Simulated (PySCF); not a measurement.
PySCF input (M06-2X/def2-TZVPD):

```python
from pyscf import gto, scf, dft

mol = gto.M(
    atom='''
    Si   -0.00000000   -0.00000000   -0.10196874
    H     0.00000000    0.00000000    1.42756239
    ''',
    basis='def2-tzvpd',
    charge=-1,
    spin=2,
    symmetry='C2v',
    verbose=4,
)

mf = dft.UKS(mol, xc='m062x').density_fit(auxbasis='def2-universal-jkfit')
mf.grids.level = 4
mf.conv_tol = 1e-9
mf.max_cycle = 100
mf.max_memory = 1500
mf.kernel()
if not mf.converged:
    mf = mf.newton()
    mf.kernel(mf.make_rdm1())
mf.analyze()
```

Part of the output, from the last SCF cycle to beta MO #50 (of 52):

```
Extra cycle  E= -290.004745874572  delta_E= -1.03e-10  |g|= 3.41e-06  |ddm|= 2.66e-05
converged SCF energy = -290.004745874572  <S^2> = 2.0081101  2S+1 = 3.0054019
**** SCF Summaries ****
Total Energy =                        -290.004745874571711
Nuclear Repulsion Energy =               4.843628748425670
One-electron Energy =                 -415.054265868930997
Two-electron Energy =                  120.205891245933643
Two-electron Coulomb Energy =          141.572002960156738
DFT Exchange-Correlation Energy =      -21.366111714223095
HOMO-LUMO gap [eV] =                     3.071004778710301
Wave-function symmetry = A2
alpha occupancy for each irrep:     A1   A2   B1   B2
                                     5    0    2    2
beta  occupancy for each irrep:     A1   A2   B1   B2
                                     5    0    1    1
**** MO energy ****
alpha MO #1 (A1 #1), energy= -66.7616065596565 occ= 1
alpha MO #2 (A1 #2), energy= -5.29556487185666 occ= 1
alpha MO #3 (B1 #1), energy= -3.60915383768738 occ= 1
alpha MO #4 (B2 #1), energy= -3.60915383768738 occ= 1
alpha MO #5 (A1 #3), energy= -3.60278207324648 occ= 1
alpha MO #6 (A1 #4), energy= -0.306681331550633 occ= 1
alpha MO #7 (A1 #5), energy= -0.0910718094433811 occ= 1
alpha MO #8 (B1 #2), energy= 0.0103574639578277 occ= 1
alpha MO #9 (B2 #2), energy= 0.0103574639578259 occ= 1
alpha MO #10 (A1 #6), energy= 0.201475297594012 occ= 0
alpha MO #11 (A1 #7), energy= 0.254435698266999 occ= 0
alpha MO #12 (B1 #3), energy= 0.280186204743234 occ= 0
alpha MO #13 (B2 #3), energy= 0.280186204743233 occ= 0
alpha MO #14 (A2 #1), energy= 0.281215709635692 occ= 0
alpha MO #15 (A1 #8), energy= 0.281215742631392 occ= 0
alpha MO #16 (A1 #9), energy= 0.298043279702462 occ= 0
alpha MO #17 (A1 #10), energy= 0.376495666770204 occ= 0
alpha MO #18 (B1 #4), energy= 0.417796002655549 occ= 0
alpha MO #19 (B2 #4), energy= 0.417796002655546 occ= 0
alpha MO #20 (B1 #5), energy= 0.455168378408902 occ= 0
alpha MO #21 (B2 #5), energy= 0.455168378408906 occ= 0
alpha MO #22 (A1 #11), energy= 0.54568496774848 occ= 0
alpha MO #23 (A2 #2), energy= 0.569990819743639 occ= 0
alpha MO #24 (A1 #12), energy= 0.569992142340345 occ= 0
alpha MO #25 (B1 #6), energy= 0.587350540351105 occ= 0
alpha MO #26 (B2 #6), energy= 0.587350540351106 occ= 0
alpha MO #27 (A1 #13), energy= 0.593932278849751 occ= 0
alpha MO #28 (A1 #14), energy= 0.695369332885683 occ= 0
alpha MO #29 (A1 #15), energy= 0.828431775193742 occ= 0
alpha MO #30 (B1 #7), energy= 1.23290532880621 occ= 0
alpha MO #31 (B2 #7), energy= 1.23290532880621 occ= 0
alpha MO #32 (A2 #3), energy= 1.23861252496622 occ= 0
alpha MO #33 (A1 #16), energy= 1.23861633612857 occ= 0
alpha MO #34 (B1 #8), energy= 1.25546637355951 occ= 0
alpha MO #35 (B2 #8), energy= 1.25546637355951 occ= 0
alpha MO #36 (A2 #4), energy= 1.28753658391488 occ= 0
alpha MO #37 (A1 #17), energy= 1.28753977967131 occ= 0
alpha MO #38 (A1 #18), energy= 1.32262933075324 occ= 0
alpha MO #39 (B1 #9), energy= 1.33005745511844 occ= 0
alpha MO #40 (B2 #9), energy= 1.33005745511844 occ= 0
alpha MO #41 (A1 #19), energy= 1.43527655603233 occ= 0
alpha MO #42 (B1 #10), energy= 1.44276907728124 occ= 0
alpha MO #43 (B2 #10), energy= 1.44276907728123 occ= 0
alpha MO #44 (A1 #20), energy= 1.68376039224364 occ= 0
alpha MO #45 (B1 #11), energy= 2.11037598680231 occ= 0
alpha MO #46 (B2 #11), energy= 2.11037598680231 occ= 0
alpha MO #47 (A1 #21), energy= 2.51958612479102 occ= 0
alpha MO #48 (A1 #22), energy= 2.97319431590945 occ= 0
alpha MO #49 (B1 #12), energy= 6.30302725105464 occ= 0
alpha MO #50 (B2 #12), energy= 6.30302725105465 occ= 0
alpha MO #51 (A1 #23), energy= 6.51194498405966 occ= 0
alpha MO #52 (A1 #24), energy= 9.96091581913244 occ= 0
beta  MO #1 (A1 #1), energy= -66.7531136006506 occ= 1
beta  MO #2 (A1 #2), energy= -5.29250697401185 occ= 1
beta  MO #3 (A1 #3), energy= -3.60002654970369 occ= 1
beta  MO #4 (B1 #1), energy= -3.59567375559884 occ= 1
beta  MO #5 (B2 #1), energy= -3.59567375559884 occ= 1
beta  MO #6 (A1 #4), energy= -0.255187859361353 occ= 1
beta  MO #7 (A1 #5), energy= -0.0622446752141332 occ= 1
beta  MO #8 (A1 #6), energy= 0.123214808910898 occ= 0
beta  MO #9 (B1 #2), energy= 0.136238116267035 occ= 0
beta  MO #10 (B2 #2), energy= 0.136238116267035 occ= 0
beta  MO #11 (A2 #1), energy= 0.189486224869242 occ= 0
beta  MO #12 (A1 #7), energy= 0.189486483369127 occ= 0
beta  MO #13 (B1 #3), energy= 0.229293483817172 occ= 0
beta  MO #14 (B2 #3), energy= 0.229293483817174 occ= 0
beta  MO #15 (A1 #8), energy= 0.232119808432802 occ= 0
beta  MO #16 (A1 #9), energy= 0.269441677031612 occ= 0
beta  MO #17 (A1 #10), energy= 0.366967325498232 occ= 0
beta  MO #18 (B1 #4), energy= 0.381843458208451 occ= 0
beta  MO #19 (B2 #4), energy= 0.381843458208452 occ= 0
beta  MO #20 (B1 #5), energy= 0.439607984769697 occ= 0
beta  MO #21 (B2 #5), energy= 0.439607984769699 occ= 0
beta  MO #22 (A1 #11), energy= 0.537945663792899 occ= 0
beta  MO #23 (A2 #2), energy= 0.575829636363816 occ= 0
beta  MO #24 (A1 #12), energy= 0.575831414927437 occ= 0
beta  MO #25 (A1 #13), energy= 0.588614177450111 occ= 0
beta  MO #26 (B1 #6), energy= 0.591504368791369 occ= 0
beta  MO #27 (B2 #6), energy= 0.591504368791367 occ= 0
beta  MO #28 (A1 #14), energy= 0.697950203814807 occ= 0
beta  MO #29 (A1 #15), energy= 0.826409734171641 occ= 0
beta  MO #30 (B1 #7), energy= 1.27574854826766 occ= 0
beta  MO #31 (B2 #7), energy= 1.27574854826766 occ= 0
beta  MO #32 (A2 #3), energy= 1.27612616560876 occ= 0
beta  MO #33 (A1 #16), energy= 1.27612688602785 occ= 0
beta  MO #34 (B1 #8), energy= 1.28192904650381 occ= 0
beta  MO #35 (B2 #8), energy= 1.28192904650381 occ= 0
beta  MO #36 (A1 #17), energy= 1.3313516317949 occ= 0
beta  MO #37 (A2 #4), energy= 1.33135426877472 occ= 0
beta  MO #38 (A1 #18), energy= 1.33356717192863 occ= 0
beta  MO #39 (B1 #9), energy= 1.36409596839911 occ= 0
beta  MO #40 (B2 #9), energy= 1.3640959683991 occ= 0
beta  MO #41 (A1 #19), energy= 1.45851639985648 occ= 0
beta  MO #42 (B1 #10), energy= 1.49467790391431 occ= 0
beta  MO #43 (B2 #10), energy= 1.4946779039143 occ= 0
beta  MO #44 (A1 #20), energy= 1.72887342145503 occ= 0
beta  MO #45 (B1 #11), energy= 2.13514741597428 occ= 0
beta  MO #46 (B2 #11), energy= 2.13514741597428 occ= 0
beta  MO #47 (A1 #21), energy= 2.56832664621238 occ= 0
beta  MO #48 (A1 #22), energy= 3.01168840716414 occ= 0
beta  MO #49 (B1 #12), energy= 6.37993676774981 occ= 0
beta  MO #50 (B2 #12), energy= 6.3799367677498 occ= 0
```
